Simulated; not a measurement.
Species: Pu90+. Configuration: [He] 2s2. Method: Dirac Kohn-Sham, LB94 model potential, spin-unpolarised, spherical densities, finite nucleus; Fermi nuclear charge, rms radius 5.8948 fm; computed with a radial shooting solver on a logarithmic mesh with Libxc functionals.

Normalised radial functions P(r) = r R(r) (large component), r in bohr:

r           1s1/2    2s1/2
0.0005878  2.1039   0.9005
0.0007065  2.3832   1.0175
0.0008493  2.6925   1.1459
0.001021   3.0329   1.2857
0.001227   3.4045   1.4361
0.001475   3.8060   1.5956
0.001787   4.2536   1.7686
0.002148   4.7040   1.9361
0.002582   5.1663   2.0987
0.003104   5.6274   2.2471
0.003731   6.0693   2.3688
0.004521   6.4846   2.4499
0.005434   6.8088   2.4626
0.006531   7.0271   2.3874
0.007851   7.1038   2.1980
0.009437   7.0048   1.8678
0.01134    6.7039   1.3747
0.01374    6.1623   0.6741
0.01652    5.4378  -0.1671
0.01986    4.5537  -1.1367
0.02387    3.5811  -2.1608
0.02869    2.6113  -3.1285
0.03449    1.7392  -3.9023
0.04179    1.0131  -4.3545
0.05023    0.5277  -4.3472
0.06038    0.2346  -3.8979
0.07258    0.0862  -3.1068
0.08724    0.0252  -2.1660
0.1049     0.0056  -1.2928
0.1271     0.0008  -0.6205
0.1527     0.0001  -0.2458
0.1836     0.0000  -0.0751

1s1/2: eigenvalue -135378 eV, 0 radial nodes, <r> = 0.0132 bohr, 90 % of the charge inside 0.0244 bohr. 2s1/2: eigenvalue -34245 eV, 1 radial node at r = 0.0160 bohr, <r> = 0.0527 bohr, 90 % of the charge inside 0.0833 bohr.

Time and hardware: the calculation behind this took 0.02 s (wall time) on one thread (processor not recorded).
